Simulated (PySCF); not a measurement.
From one molecule to another.

First species: Mo(H2O)(CO)5, C5H2MoO6 (singlet state).
SMILES: `[O+]#[C-]->[Mo](<-[OH2])(<-[C-]#[O+])(<-[C-]#[O+])(<-[C-]#[O+])<-[C-]#[O+]`

Second species: C₅H₇GeN.
SMILES: `[GeH3][c]1ccccn1`

Levels: CAM-B3LYP/def2-SVPD for HOMO energy, LUMO energy, HOMO–LUMO gap and static isotropic polarisability; TDDFT CAM-B3LYP/def2-SVPD for lowest singlet excitation. Geometries: PBE0-D3(BJ)/def2-SVP. Each structure is a single optimised conformer of the isolated species (atoms past krypton carry core potentials, spin–orbit coupling is left out). Electronic properties by PySCF.

Values for the first species:

| Item | Value |
| --- | --- |
| HOMO energy | -7.52 eV |
| LUMO energy | -1.49 eV |
| HOMO–LUMO gap | 6.03 eV |
| Lowest singlet excitation | 2.84 eV |
| Static isotropic polarisability | 133.3 au |

**Question.** Estimate the same properties for the second species, and the change in each.

**Answer.** 
```json
{"property": "HOMO energy", "first": "-7.52 eV", "second": "-8.66 eV", "second less first": "-1.14 eV"}
{"property": "LUMO energy", "first": "-1.49 eV", "second": "-0.03 eV", "second less first": "+1.46 eV"}
{"property": "HOMO–LUMO gap", "first": "6.03 eV", "second": "8.63 eV", "second less first": "+2.60 eV"}
{"property": "lowest singlet excitation", "first": "2.84 eV", "second": "4.71 eV", "second less first": "+1.87 eV"}
{"property": "static isotropic polarisability", "first": "133.3 au", "second": "94.9 au", "second less first": "-38.4 au"}
```

On the first: The polarisability is 19.75 Å³ as a volume (1 au = 0.148185 Å³). S1 lies 3.19 eV below the HOMO–LUMO gap; its leading configuration is HOMO→LUMO, weight 0.90. Atoms past krypton carry effective core potentials; spin–orbit coupling is left out.

On the second: The polarisability is 14.06 Å³ as a volume (1 au = 0.148185 Å³), or 1.25 au for each of the 76 electrons. S1 lies 3.92 eV below the HOMO–LUMO gap; its leading configuration is HOMO→LUMO, weight 0.96. Relativistic effects, spin–orbit coupling among them, are left out although an element past zinc is present.

Cost: of two timed runs behind this (TDDFT CAM-B3LYP/def2-SVPD; inputs of 14 atoms), the shorter took 56 s of wall time and the longer 17 min, on one thread of AMD EPYC or Arm Neoverse V1. The hosts were shared with other jobs, which can slow a run.
